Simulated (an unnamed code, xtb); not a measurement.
**Ranking isomers of CH5AlSSi**

5 gas-phase structures of CH5AlSSi, found in a search over its isomers (lower ones may exist). Each was relaxed with GFN2-xTB; where two conformers were screened, the lower at r2SCAN-D4/def2-SVP//GFN2-xTB is listed:

A. `[CH3][AlH][SiH]=S`, a singlet
B. `C[Si]([AlH2])=S`, a singlet
C. a singlet given by its coordinates
D. a singlet given by its coordinates
E. `[CH2]1[AlH][S][SiH2]1`, a singlet

D (Å):

```tsv
atom	x (Å)	y (Å)	z (Å)
C	-2.3878	-1.8442	1.4917
Al	-0.7662	-0.7679	1.8973
S	1.1721	-0.8741	2.8694
Si	0.5626	1.2293	1.8281
H	-3.2458	-1.2512	1.1536
H	-2.1839	-2.5975	0.7180
H	-2.6999	-2.3994	2.3883
H	1.7039	1.4789	0.9225
H	0.7669	2.1991	2.9237
```

Close contacts (Å): C1–Al2 1.99, Al2–S3 2.17, Al2–Si4 2.40, S3–Si4 2.42, C1–H5 1.10, C1–H6 1.10, C1–H7 1.10, Si4–H8 1.48, Si4–H9 1.48.

C (Å):

```xyz
9

C    -2.4741   -1.6495    1.8274
Al    1.0778    0.8587    1.9552
S     0.4154   -0.8396    0.6014
Si   -1.0414   -0.4137    2.1459
H    -3.4034   -1.1230    1.6183
H    -2.6517   -2.2781    2.6975
H    -2.2548   -2.2981    0.9798
H     2.2408    0.5589    2.9366
H     1.0266    2.2913    1.3622
```

Close contacts (Å): C1–Si4 1.92, Al2–S3 2.27, Al2–Si4 2.48, S3–Si4 2.17, C1–H5 1.09, C1–H6 1.09, C1–H7 1.09, Al2–H8 1.55, Al2–H9 1.55.

Task: Make a reasoned guess at their ranking by r2SCAN-D4/def2-SVP//GFN2-xTB single-point energy.

Result: Calculated order at r2SCAN-D4/def2-SVP//GFN2-xTB: E (0.0), D (17.3), C (29.8), A (45.2), B (48.8) kcal/mol.

Energies above the lowest of each column, in kcal/mol; the last columns are at r2SCAN-D4/def2-SVP geometries and were run for some of them only (a dash: not run or not comparable):

| structure | GFN2-xTB | HF/STO-3G | r2SCAN-D4/def2-SVP//GFN2-xTB | r2SCAN-D4/def2-SVP | CCSD(T)/def2-SVP + ΔMP2/def2-TZVPP |
| --- | --- | --- | --- | --- | --- |
| E | 3.2 | 0.0 | 0.0 | 0.0 | 0.0 |
| D | 21.1 | 50.5 | 17.3 | 14.4 | 16.6 |
| C | 0.0 | 46.7 | 29.8 | – | – |
| A | 21.9 | 61.5 | 45.2 | – | – |
| B | 17.9 | 71.6 | 48.8 | – | – |

CCSD(T)/def2-SVP + ΔMP2/def2-TZVPP puts E lowest of those it was run on; GFN2-xTB picks C. Some further structures that were screened fall inside this span and aren't listed. Flexible structures stand in one conformer each, not always the lowest. Frequencies (r2SCAN-D4/def2-SVP) were run for D, E alone. ΔMP2 is the change of the MP2 energy from the smaller to the larger basis.

Over these structures GFN2-xTB departs from r2SCAN-D4/def2-SVP//GFN2-xTB by 15.1 kcal/mol on average once a common shift is removed. The r2SCAN-D4/def2-SVP//GFN2-xTB energy: about 4.8 s on a shared host (unnamed code, xtb 6.7.1).

Hardware for the timed runs behind this: 2 threads of Intel Xeon at 2.5 GHz (Skylake/Cascade Lake). The machines were shared with other jobs. The unnamed code was a development build.
